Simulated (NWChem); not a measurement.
System: CH$_{3}$ClN$_{2}$OSi; SMILES N[Si@]1(Cl)N=CO1

NWChem printed, in part:

```
             Northwest Computational Chemistry Package (NWChem) 7.3.0
             --------------------------------------------------------

                             Geometry "geometry" -> ""
                             -------------------------

 Output coordinates in angstroms (scale by  1.889725989 to convert to a.u.)

  No.       Tag          Charge          X              Y              Z
 ---- ---------------- ---------- -------------- -------------- --------------
    1 N                    7.0000    -1.95536000     0.20819700    -0.16619400
    2 Si                  14.0000    -0.29599200    -0.06692600    -0.12012700
    3 Cl                  17.0000     0.64517500     1.74432900    -0.08516500
    4 N                    7.0000     0.39473200    -1.38229100    -1.07582500
    5 C                    6.0000     0.73900400    -1.84552500     0.07259500
    6 O                    8.0000     0.37265800    -1.09560900     1.14366500
    7 H                    1.0000    -2.37698200     1.09677900     0.07106000
    8 H                    1.0000    -2.62510500    -0.52766900    -0.35418800
    9 H                    1.0000     1.29202300    -2.77462800     0.28221400

 Effective nuclear repulsion energy (a.u.)     366.7415129517

                              NWChem Property Module
                              ----------------------

  itol2e modified to match energy
  convergence criterion.

                                 NWChem DFT Module
                                 -----------------

 Summary of "ao basis" -> "ao basis" (spherical)
 ------------------------------------------------------------------------------
       Tag                 Description            Shells   Functions and Types
 ---------------- ------------------------------  ------  ---------------------
 N                          pcsseg-1                 7       17   3s3p1d
 Si                         pcsseg-1                10       24   4s5p1d
 Cl                         pcsseg-1                10       24   4s5p1d
 C                          pcsseg-1                 7       17   3s3p1d
 O                          pcsseg-1                 7       17   3s3p1d
 H                          pcsseg-1                 3        5   2s1p

  itol2e modified to match energy
  convergence criterion.

            General Information
            -------------------
          SCF calculation type: DFT
          Wavefunction type:  closed shell.
          No. of atoms     :     9
          No. of electrons :    62
           Alpha electrons :    31
            Beta electrons :    31
          Charge           :     0
          Spin multiplicity:     1
          Use of symmetry is: off; symmetry adaption is: off
          Maximum number of iterations: 150
          AO basis - number of functions:   131
                     number of shells:    57
          Convergence on energy requested:  1.00D-07
          Convergence on density requested:  1.00D-05
          Convergence on gradient requested:  5.00D-04

              XC Information
              --------------
                        BHLYP Method XC Functional
                     Hartree-Fock (Exact) Exchange  0.500
                        Slater Exchange Functional  0.500 local
                    Becke 1988 Exchange Functional  0.500 non-local
              Lee-Yang-Parr Correlation Functional  1.000

             Grid Information
             ----------------
          Grid used for XC integration:  fine
          Radial quadrature: Mura-Knowles
          Angular quadrature: Lebedev.
          Tag              B.-S. Rad. Rad. Pts. Rad. Cut. Ang. Pts.
          ---              ---------- --------- --------- ---------
          N                   0.65       70          12.0       590
          Si                  1.10      123          10.0       770
          Cl                  1.00      123          12.0       770
          C                   0.70       70          12.0       590
          O                   0.60       70          11.0       590
          H                   0.35       60          13.0       590
          Grid pruning is: on
          Number of quadrature shells:   706
          Spatial weights used:  Erf1

      Superposition of Atomic Density Guess
      -------------------------------------

 Sum of atomic energies:        -970.72177070

      Non-variational initial energy
      ------------------------------

 Total energy =    -973.526489
 1-e energy   =   -2067.712025
 2-e energy   =     727.444023
 HOMO         =      -0.368893
 LUMO         =       0.005893

   convergence    iter        energy       DeltaE   RMS-Dens  Diis-err
 ---------------- ----- ----------------- --------- --------- ---------
 d= 0,ls=0.0,diis     1   -974.1250945216 -1.34D+03  7.97D-03  1.24D+00
 d= 0,ls=0.0,diis     2   -974.1520532390 -2.70D-02  4.24D-03  1.02D+00
 d= 0,ls=0.0,diis     3   -974.2479960302 -9.59D-02  9.63D-04  3.46D-02
 d= 0,ls=0.0,diis     4   -974.2506628523 -2.67D-03  4.28D-04  1.13D-02
 d= 0,ls=0.0,diis     5   -974.2517551401 -1.09D-03  9.80D-05  3.24D-04
  Resetting Diis
 d= 0,ls=0.0,diis     6   -974.2517872797 -3.21D-05  4.16D-05  4.32D-05
 d= 0,ls=0.0,diis     7   -974.2517925880 -5.31D-06  1.51D-05  2.91D-06
 d= 0,ls=0.0,diis     8   -974.2517927855 -1.97D-07  6.30D-06  2.41D-06
 d= 0,ls=0.0,diis     9   -974.2517930496 -2.64D-07  2.93D-06  1.72D-07
 d= 0,ls=0.0,diis    10   -974.2517930730 -2.33D-08  1.53D-06  3.63D-08

         Total DFT energy =     -974.251793072981
      One electron energy =    -2071.517083823280
           Coulomb energy =      808.675959561026
    Exchange-Corr. energy =      -78.152181762443
 Nuclear repulsion energy =      366.741512951716

 Numeric. integr. density =       62.000002175819

                       DFT Final Molecular Orbital Analysis
                       ------------------------------------

 Vector   29  Occ=2.000000D+00  E=-3.771127D-01
              MO Center= -1.3D+00,  4.3D-02, -2.1D-01, r^2= 2.7D+00
   Bfn.  Coefficient  Atom+Function         Bfn.  Coefficient  Atom+Function
  ----- ------------  ---------------      ----- ------------  ---------------
    12      0.421595  1 N  pz                 9      0.365755  1 N  pz
     6      0.182561  1 N  pz                57     -0.125518  3 Cl pz
    60     -0.121865  3 Cl pz                11     -0.112179  1 N  py
    75      0.107608  4 N  px                 8     -0.105912  1 N  py
    72      0.102617  4 N  px               110     -0.098051  6 O  py

 Vector   30  Occ=2.000000D+00  E=-3.504447D-01
              MO Center=  3.6D-01, -1.3D+00, -6.0D-01, r^2= 2.3D+00
   Bfn.  Coefficient  Atom+Function         Bfn.  Coefficient  Atom+Function
  ----- ------------  ---------------      ----- ------------  ---------------
    74      0.277024  4 N  pz                77      0.263260  4 N  pz
    73      0.236212  4 N  py               111      0.235268  6 O  pz
   108      0.233798  6 O  pz                76      0.216982  4 N  py
    68     -0.164369  4 N  s                 20      0.146713  2 Si s
    71      0.139233  4 N  pz                67     -0.136387  4 N  s

 Vector   31  Occ=2.000000D+00  E=-3.433619D-01
              MO Center=  2.0D-01, -1.0D+00, -1.1D-01, r^2= 2.9D+00
   Bfn.  Coefficient  Atom+Function         Bfn.  Coefficient  Atom+Function
  ----- ------------  ---------------      ----- ------------  ---------------
   109     -0.295032  6 O  px                75      0.283612  4 N  px
    72      0.270579  4 N  px               106     -0.262897  6 O  px
    12     -0.165578  1 N  pz               110     -0.152203  6 O  py
     9     -0.149849  1 N  pz               103     -0.137799  6 O  px
    69      0.132248  4 N  px               107     -0.131154  6 O  py

[...]

          -----------------------------------------
          Chemical Shielding Tensors (GIAO, in ppm)
          -----------------------------------------

                                NWChem CPHF Module
                                ------------------

  scftype          =     RHF
  nclosed          =       31
  nopen            =        0
  variables        =     3100
  # of vectors     =        3
  tolerance        = 0.10D-03
  level shift      = 0.00D+00
  max iterations   =       50
  max subspace     =       30

 SCF residual:    1.1930564890270362E-004

Iterative solution of linear equations
  No. of variables     3100
  No. of equations        3
  Maximum subspace       30
        Iterations       50
       Convergence  1.0D-04

   iter   nsub   residual    time
   ----  ------  --------  ---------
     1      3    1.15D+00      82.4
     2      6    1.91D-01      94.6
     3      9    1.60D-02     104.9
     4     12    1.78D-03     114.7
     5     15    1.90D-04     126.6
     6     18    2.51D-05     138.1

      Atom:    1  N
        Diamagnetic
    336.2564     -1.8905      1.3580
     -1.8905    322.0023      4.7093
      1.3580      4.7093    302.7446

        Paramagnetic
    -71.6454      4.2382     -7.2422
      4.2382   -106.2108     -5.2129
     -7.2422     -5.2129   -102.3146

        Total Shielding Tensor
    264.6110      2.3477     -5.8841
      2.3477    215.7915     -0.5036
     -5.8841     -0.5036    200.4300

           isotropic =     226.9442
          anisotropy =      57.4751

          Principal Components and Axis System
                 1           2           3
              265.2609    215.6819    199.8897

      1         0.9947     -0.0496      0.0899
      2         0.0481      0.9987      0.0183
      3        -0.0907     -0.0138      0.9958

      Atom:    2  Si
        Diamagnetic
    878.9454     -0.1415      1.2523
     -0.1415    884.1237     -1.0015
      1.2523     -1.0015    875.2536

        Paramagnetic
   -494.8200     -7.8781    -27.7532
     -7.8781   -532.6345     15.4209
    -27.7532     15.4209   -515.7705

        Total Shielding Tensor
    384.1254     -8.0196    -26.5010
     -8.0196    351.4892     14.4193
    -26.5010     14.4193    359.4831

           isotropic =     365.0326
          anisotropy =      60.0081

          Principal Components and Axis System
                 1           2           3
              405.0380    353.0040    337.0558

      1         0.7942      0.5122      0.3268
      2        -0.2660      0.7767     -0.5709
      3        -0.5463      0.3665      0.7532

      Atom:    3  Cl
        Diamagnetic
   1147.9310      3.8089      0.0933
      3.8089   1153.7541     -0.1531
      0.0933     -0.1531   1145.3002

        Paramagnetic
   -229.4087     76.9724     14.3832
     76.9724   -137.4412      1.3352
     14.3832      1.3352   -308.1562

        Total Shielding Tensor
    918.5222     80.7813     14.4765
     80.7813   1016.3129      1.1820
     14.4765      1.1820    837.1441

           isotropic =     923.9931
          anisotropy =     207.2195

          Principal Components and Axis System
                 1           2           3
             1062.1394    876.6243    833.2155

      1         0.4927      0.8276     -0.2688
      2         0.8694     -0.4811      0.1124
      3         0.0363      0.2891      0.9566

      Atom:    4  N
        Diamagnetic
    312.4542    -11.5715      4.3130
    -11.5715    326.3593     -4.7885
      4.3130     -4.7885    325.4656

        Paramagnetic
   -244.5814    163.7711     -5.6033
    163.7711   -435.7191    -27.2849
     -5.6033    -27.2849   -371.8669

        Total Shielding Tensor
     67.8728    152.1995     -1.2903
    152.1995   -109.3598    -32.0734
     -1.2903    -32.0734    -46.4014

           isotropic =     -29.2961
          anisotropy =    -258.5150

          Principal Components and Axis System
                 1           2           3
             -201.6395    156.8290    -43.0779

      1        -0.4837      0.8606      0.1597
      2         0.8579      0.5023     -0.1081
      3         0.1732     -0.0847      0.9812

      Atom:    5  C
        Diamagnetic
    239.8703     -9.3537     -0.1294
     -9.3537    251.8856      4.0360
     -0.1294      4.0360    265.9936

        Paramagnetic
   -189.5896     88.9563     29.2615
     88.9563   -304.7566    -65.1291
     29.2615    -65.1291   -272.0215

        Total Shielding Tensor
     50.2806     79.6026     29.1322
     79.6026    -52.8710    -61.0931
     29.1322    -61.0931     -6.0279

           isotropic =      -2.8728
          anisotropy =    -194.1870

          Principal Components and Axis System
                 1           2           3
             -132.3308     93.7252     29.9873

      1        -0.4145      0.8694      0.2689
      2         0.7781      0.4918     -0.3907
      3         0.4720     -0.0473      0.8803

      Atom:    6  O
        Diamagnetic
    385.0942    -12.9296     -0.9781
    -12.9296    401.8476      3.2090
     -0.9781      3.2090    397.3874

        Paramagnetic
   -311.2020     60.4780    -34.2237
     60.4780   -362.1634     71.7507
    -34.2237     71.7507   -303.8739

        Total Shielding Tensor
     73.8922     47.5484    -35.2018
     47.5484     39.6842     74.9597
    -35.2018     74.9597     93.5135

           isotropic =      69.0300
          anisotropy =     115.8823

          Principal Components and Axis System
                 1           2           3
              146.2848    103.7842    -42.9791

      1        -0.0284      0.8918     -0.4516
      2         0.5665      0.3866      0.7278
      3         0.8236     -0.2351     -0.5162

      Atom:    7  H
        Diamagnetic
     33.1015     -8.0947     -1.9917
     -8.0947     37.3116      4.2458
     -1.9917      4.2458     20.5410

        Paramagnetic
     -1.9911      1.9512      0.4335
      1.9512     -2.8778     -1.3336
      0.4335     -1.3336      2.5551

        Total Shielding Tensor
     31.1103     -6.1434     -1.5583
     -6.1434     34.4338      2.9123
     -1.5583      2.9123     23.0961

           isotropic =      29.5468
          anisotropy =      15.3412

          Principal Components and Axis System
                 1           2           3
               39.7742     26.4752     22.3909

      1        -0.5904      0.8070      0.0127
      2         0.7839      0.5771     -0.2289
      3         0.1920      0.1252      0.9734

      Atom:    8  H
        Diamagnetic
     37.8924      9.1540      3.1009
      9.1540     32.3882      3.0508
      3.1009      3.0508     20.7842

        Paramagnetic
     -3.2876     -1.5000     -0.7819
     -1.5000     -1.0952     -1.0901
     -0.7819     -1.0901      2.2194

        Total Shielding Tensor
     34.6047      7.6540      2.3190
      7.6540     31.2930      1.9607
      2.3190      1.9607     23.0036

           isotropic =      29.6338
          anisotropy =      17.4756

          Principal Components and Axis System
                 1           2           3
               41.2842     25.1196     22.4976

      1         0.7673     -0.6316     -0.1110
      2         0.6200      0.7749     -0.1233
      3         0.1638      0.0258      0.9862

      Atom:    9  H
        Diamagnetic
     25.7952     -9.1638      1.2620
     -9.1638     36.4929     -1.7574
      1.2620     -1.7574     23.4433

        Paramagnetic
     -3.5225      7.0243     -0.6509
      7.0243    -11.8273      0.9147
     -0.6509      0.9147     -0.1529

        Total Shielding Tensor
     22.2727     -2.1395      0.6111
     -2.1395     24.6656     -0.8427
      0.6111     -0.8427     23.2903

           isotropic =      23.4095
          anisotropy =       4.3054

          Principal Components and Axis System
                 1           2           3
               26.2798     22.9359     21.0129

      1        -0.4834     -0.1229      0.8667
      2         0.8118      0.3076      0.4964
      3        -0.3277      0.9435     -0.0489
```

Level: BHandHLYP/pcSseg-1, GIAO. All runs use the structure optimised with PBE0/def2-SVP. NWChem prints the field gradient with the sign opposite to the second derivative of the potential. The printed shielding anisotropy is the first printed principal value minus the mean of the other two.

Question: Write an input that gives this output.

Answer: Several could match; the one computed here: the input that was run:
```
start job
memory heap 200 mb stack 900 mb global 1100 mb
geometry units angstroms noautosym nocenter noautoz
  N     -1.955360     0.208197    -0.166194
  Si    -0.295992    -0.066926    -0.120127
  Cl     0.645175     1.744329    -0.085165
  N      0.394732    -1.382291    -1.075825
  C      0.739004    -1.845525     0.072595
  O      0.372658    -1.095609     1.143665
  H     -2.376982     1.096779     0.071060
  H     -2.625105    -0.527669    -0.354188
  H      1.292023    -2.774628     0.282214
end
basis spherical
  * library pcsseg-1
end
dft
  xc bhlyp
  iterations 150
end
property
  shielding
  efieldgrad
end
task dft property
```
